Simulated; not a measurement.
Input (CCSD(T)/aug-cc-pVDZ):

Input:
```yaml
crystal:
  periodic: [false, false, false]
  atoms:
    - {symbol: B, position_ang: [-0.00000000, -0.00000000, -0.73134743]}
    - {symbol: O, position_ang: [0.00000000, 0.00000000, 0.45709214]}
basis:
  gaussian:
    orbitals: aug-cc-pVDZ
total_charge: 1
magnetization: {spin_polarized: false}
correlation: {method: ccsd_t, electrons: outside_noble_gas}
output: {forces: true}
```

End of the output:

```
WARN dft: RAYON_NUM_THREADS=1 ignored (pool sized by the plan → 1); use --threads N
Functional definition: HF
integrals: 0.01 GiB planned
449 factors; integrals over basis functions are off by at most 6.0e-4 eV
mean field: 0.07 GiB planned
mean field evaluation 1: about -2681.2629 eV, gradient 8.2e1 eV
mean field evaluation 2: about -2681.2629 eV, gradient 8.2e1 eV
mean field evaluation 4: about -2694.5908 eV, gradient 1.1e1 eV
mean field evaluation 8: about -2695.0396 eV, gradient 1.1e-1 eV
mean field evaluation 16: about -2694.5890 eV, gradient 1.1e1 eV
mean field evaluation 32: about -2687.0246 eV, gradient 3.2e-1 eV
mean field -2695.03999282 eV, -99.0408929724 hartree, gradient 2.0e-6 eV, S^2 0.000000; 3 other end points of the search recorded, 0 dependent functions left out
2 core orbitals not correlated
reference -2695.03999282 eV, -99.0408929724 hartree; 4, 4 occupied and 40, 40 virtual orbitals, 449 factors
densities: 0.09 GiB planned
second order -7.30258883 eV of doubles, -0.00000000 eV of singles
coupled cluster: 0.08 GiB planned
cycle   1  -6.69998128 eV  change    6.0e-1 eV  update   1.4e-1
cycle   2  -7.06670286 eV  change   -3.7e-1 eV  update   6.1e-2
cycle   3  -7.17285385 eV  change   -1.1e-1 eV  update   3.9e-2
cycle   4  -7.19881235 eV  change   -2.6e-2 eV  update   2.2e-2
cycle   5  -7.19261416 eV  change    6.2e-3 eV  update   1.2e-2
cycle   6  -7.21105548 eV  change   -1.8e-2 eV  update   6.8e-3
cycle   7  -7.20814287 eV  change    2.9e-3 eV  update   1.6e-3
cycle   8  -7.20777172 eV  change    3.7e-4 eV  update   4.0e-4
cycle   9  -7.20772464 eV  change    4.7e-5 eV  update   1.4e-4
cycle  10  -7.20758998 eV  change    1.3e-4 eV  update   4.0e-5
cycle  11  -7.20755303 eV  change    3.7e-5 eV  update   1.0e-5
cycle  12  -7.20755566 eV  change   -2.6e-6 eV  update   2.8e-6
cycle  13  -7.20755470 eV  change    9.6e-7 eV  update   1.4e-6
perturbative correction -0.37513285 eV, -0.0137858779 hartree
the calculation of the forces begins
Total energy: -2702.62268036 eV, -99.3195515999 hartree
Atom 0 at    -0.000000    -0.000000    -0.731347 Å, force    -0.000000     0.000000    -3.090258 eV/Å
Atom 1 at     0.000000     0.000000     0.457092 Å, force    -0.000000    -0.000000     3.090258 eV/Å
Dipole moment:    -0.000000     0.000000    -1.150594 e Å
```
